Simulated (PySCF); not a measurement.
This PySCF input asks for the NMR shieldings of SMILES ClB([SiH2]OC)Cl, CH$_{5}$BCl$_{2}$OSi; the geometry comes from GFN2-xTB.

```python
import basis_set_exchange as bse
import numpy as np
from pyscf import gto, dft
from pyscf.prop import nmr

atoms = """
C     1.938348    0.372660   -0.369918
O     0.544746    0.289245   -0.431014
Si   -0.484166   -0.372397    0.633733
B    -2.261799   -0.054712   -0.177192
Cl   -3.665028   -0.621666    0.646179
Cl   -2.519339    0.764324   -1.658273
H     2.376846   -0.599962   -0.140897
H     2.299521    0.716080   -1.339517
H     2.241949    1.081990    0.402220
H    -0.316228    0.218444    1.974277
H    -0.149427   -1.791335    0.853604
"""
names = dict.fromkeys(["C", "O", "Si", "B", "Cl", "H"], "pcSseg-1")
basis = {el: gto.basis.parse(bse.get_basis(n, elements=[el], fmt="nwchem")) for el, n in names.items()}
mol = gto.M(atom=atoms, basis=basis, charge=0, verbose=0)
mf = dft.RKS(mol, xc="PBE0")
mf.grids.level = 2
mf.grids.alignment = dft.numint.BLKSIZE   # the property module wants whole blocks of grid points
mf.conv_tol = 1e-9
mf.kernel()

calc = nmr.RKS(mf)   # GIAO
C = mf.mo_coeff
Co = C[:, mf.mo_occ > 0]
resp = mf.gen_response(singlet=True, hermi=2)
def vind(x):   # induced exchange potential for any number of trial vectors
    d = np.einsum("pi,xij,qj->xpq", C, 2 * x.reshape(-1, C.shape[1], Co.shape[1]), Co, optimize=True)
    return np.einsum("xpq,pi,qj->xij", resp(d - d.transpose(0, 2, 1)), C, Co, optimize=True).ravel()
mo1, _ = nmr.rhf.solve_mo1(calc, with_cphf=vind)
sigma = calc.kernel(mo1)
for i, s in enumerate(sigma):   # ppm
    print("%2d %-2s %9.2f" % (i, mol.atom_pure_symbol(i), np.trace(s) / 3))
```

Question: What does it print?

Answer: 
```
 0 C     131.71
 1 O     353.11
 2 Si    392.87
 3 B      26.75
 4 Cl    569.63
 5 Cl    556.05
 6 H      28.11
 7 H      27.63
 8 H      27.94
 9 H      26.77
10 H      26.76
```

These numbers come from an equivalent density-fitted implementation of the same equations, which agrees with the script to about 0.01 ppm for H and up to a few tenths of a ppm for heavy atoms, so last digits may differ.

Size and cost of the density-fitted run: 148 basis functions, 15 s wall time on 1 thread of an Arm Neoverse V2, shared host; peak memory 0.7 GiB.
